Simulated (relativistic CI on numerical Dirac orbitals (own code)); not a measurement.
## Inner-shell lines of Kr3+

Method of calculation: Dirac-Coulomb-Breit CI, orbitals from a KLI potential per configuration, model QED, valence Slater integrals scaled by 0.85 (own radial code, finite nucleus).

CI space (outside the closed core [Ne] 3s2 3d10): 3p6 4s2 4p3, 3p5 4s2 4p3 4d, 3p5 4s2 4p3 5s, 3p5 4s2 4p3 5d, 3p6 4s 4p4, 3p5 4s 4p4 5s. Levels of other configurations are missing.

The table holds the strongest lines. The upper levels have an inner-shell vacancy. Auger decay, open to those above the ionisation limit, is not computed, and radiative decays to configurations outside the model are missing too. Absolute energies can be off by a few tenths of a per cent, so close lines can change order. LS names give the leading component, which can be well under half, for lower levels too. Brackets number the levels in order of energy.

| λ (Å) | Upper | Lower | A (s⁻¹) | gA (s⁻¹) |
| --- | --- | --- | --- | --- |
| 53.8986 | 3p5 4s2 4p3 4d 4G_7/2 [57] | 3p6 4s2 4p3 2D°_5/2 [3] | 9.01e+09 | 7.21e+10 |
| 53.891 | 3p5 4s2 4p3 4d 2D_5/2 [58] | 3p6 4s2 4p3 2D°_5/2 [3] | 2.18e+10 | 1.31e+11 |
| 53.8032 | 3p5 4s2 4p3 4d 2F_5/2 [60] | 3p6 4s2 4p3 2D°_3/2 [2] | 4.69e+10 | 2.81e+11 |
| 53.789 | 3p5 4s2 4p3 5s 6P_7/2 [63] | 3p6 4s2 4p3 2D°_5/2 [3] | 1.19e+10 | 9.49e+10 |
| 53.7825 | 3p5 4s2 4p3 5s 6P_7/2 [64] | 3p6 4s2 4p3 2D°_5/2 [3] | 1.53e+10 | 1.22e+11 |
| 53.7332 | 3p5 4s2 4p3 4d 4P_3/2 [35] | 3p6 4s2 4p3 4S°_3/2 [1] | 3.08e+10 | 1.23e+11 |
| 53.6444 | 3p5 4s2 4p3 4d 4F_5/2 [41] | 3p6 4s2 4p3 4S°_3/2 [1] | 1.43e+10 | 8.58e+10 |
| 53.5587 | 3p5 4s2 4p3 4d 2G_7/2 [81] | 3p6 4s2 4p3 2D°_5/2 [3] | 1.06e+10 | 8.46e+10 |
| 53.5565 | 3p5 4s2 4p3 4d 2D_5/2 [122] | 3p6 4s2 4p3 2P°_3/2 [5] | 1.21e+10 | 7.28e+10 |
| 53.5475 | 3p5 4s2 4p3 4d 2D_5/2 [124] | 3p6 4s2 4p3 2P°_3/2 [5] | 1.54e+10 | 9.22e+10 |
| 53.4043 | 3p5 4s2 4p3 4d 2P_3/2 [133] | 3p6 4s2 4p3 2P°_3/2 [5] | 2.43e+10 | 9.73e+10 |
| 53.2278 | 3p5 4s2 4p3 4d 2P_3/2 [114] | 3p6 4s2 4p3 2D°_5/2 [3] | 2.15e+10 | 8.59e+10 |
| 53.0206 | 3p5 4s2 4p3 5s 2F_7/2 [129] | 3p6 4s2 4p3 2D°_5/2 [3] | 1.25e+10 | 1.00e+11 |
| 52.9681 | 3p5 4s2 4p3 5s 2D_5/2 [134] | 3p6 4s2 4p3 2D°_5/2 [3] | 1.29e+10 | 7.77e+10 |
| 52.9409 | 3p5 4s2 4p3 5s 2F_7/2 [135] | 3p6 4s2 4p3 2D°_5/2 [3] | 9.25e+09 | 7.40e+10 |
| 52.874 | 3p5 4s2 4p3 5s 2D_5/2 [175] | 3p6 4s2 4p3 2P°_3/2 [5] | 1.75e+10 | 1.05e+11 |
| 52.5229 | 3p5 4s 4p4 5s 4P°_5/2 [407] | 3p6 4s 4p4 4P_5/2 [6] | 1.30e+10 | 7.83e+10 |
| 51.9163 | 3p5 4s2 4p3 4d 2F_5/2 [203] | 3p6 4s2 4p3 2D°_3/2 [2] | 1.75e+10 | 1.05e+11 |
| 51.7215 | 3p5 4s2 4p3 4d 2F_7/2 [211] | 3p6 4s2 4p3 2D°_5/2 [3] | 1.26e+10 | 1.00e+11 |
| 50.4891 | 3p5 4s2 4p3 5d 2D_5/2 [334] | 3p6 4s2 4p3 2D°_5/2 [3] | 1.29e+10 | 7.72e+10 |

Time and hardware: the run behind this needed 2.3 s on one thread (processor not recorded).
